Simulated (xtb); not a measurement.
C$_{2}$H$_{5}$Zn, doublet, geometry from GFN2-xTB (such geometries of metal compounds can be far from the true shape) (the spin is typed, not shown lowest); GFN2-xTB run with xtb.

A correct input:

Input for xtb:
```
$ xtb mol.xyz --gfn 2 --chrg 0 --uhf 1 --json

# file mol.xyz
8

Zn     0.44032735     0.70016093     0.50050119
C     -0.02634732    -1.21256902    -0.53898933
C     -1.41647195    -1.15377456    -1.13236481
H      0.05574648    -2.01250868     0.19634804
H      0.72754669    -1.35642125    -1.31249709
H     -1.50226420    -0.34818435    -1.86207090
H     -2.17096995    -1.00124970    -0.36017584
H     -1.66296377    -2.08840244    -1.64851511
```

It converges to -7.30801 Eh.

Edit:
```diff
-Zn     0.44032735     0.70016093     0.50050119
-C     -0.02634732    -1.21256902    -0.53898933
-C     -1.41647195    -1.15377456    -1.13236481
-H      0.05574648    -2.01250868     0.19634804
-H      0.72754669    -1.35642125    -1.31249709
-H     -1.50226420    -0.34818435    -1.86207090
-H     -2.17096995    -1.00124970    -0.36017584
-H     -1.66296377    -2.08840244    -1.64851511
+Zn    0.83209810    1.32311240    0.94581017
+C    -0.04978922   -2.29142336   -1.01854222
+C    -2.67674405   -2.18031793   -2.13985936
+H     0.10534558   -3.80309023    0.37104402
+H     1.37486399   -2.56326467   -2.48026004
+H    -2.83886790   -0.65797306   -3.51880403
+H    -4.10253863   -1.89208772   -0.68063369
+H    -3.14254608   -3.94650865   -3.11524207
```

Problem. Predict the outcome of the edited job.

Solution. Coordinates in bohr were typed where the program reads ångström. The run ends without an error, but with the wrong result: -6.49200 Eh against -7.30801 Eh for the correct input (512.0 kcal/mol). Signs: gap 0.56 eV in place of 5.33 eV; gradient norm 0.133 Eh/bohr in place of 0.000 Eh/bohr.

Edit:
```diff
 # file mol.xyz
-8
+9
+C    -0.02634732   -1.21256902   -0.53898933
```

Problem. What does the program do after this edit?

Solution. The line of atom 2 was pasted twice. The program stops before any SCF cycle: `-1- Found *very* short distance of  0.000E+00 for C2-C3`.

Edit:
```diff
-C     -0.02634732    -1.21256902    -0.53898933
+C    -0,02634732   -1.21256902   -0.53898933
```

Problem. What does the program do after this edit?

Solution. A coordinate of atom 2 has a decimal comma. The run ends without an error, but with the wrong result: -7.30749 Eh against -7.30801 Eh for the correct input (0.324 kcal/mol). Signs: gap 5.34 eV in place of 5.33 eV; gradient norm 0.025 Eh/bohr in place of 0.000 Eh/bohr.

Edit:
```diff
 # file mol.xyz
-8
+9
```

Problem. What happens when this is run?

Solution. The first line of the XYZ file counts one atom too many. The program stops before any SCF cycle: `-1- Error: Atom number missmatch in xyz file`.
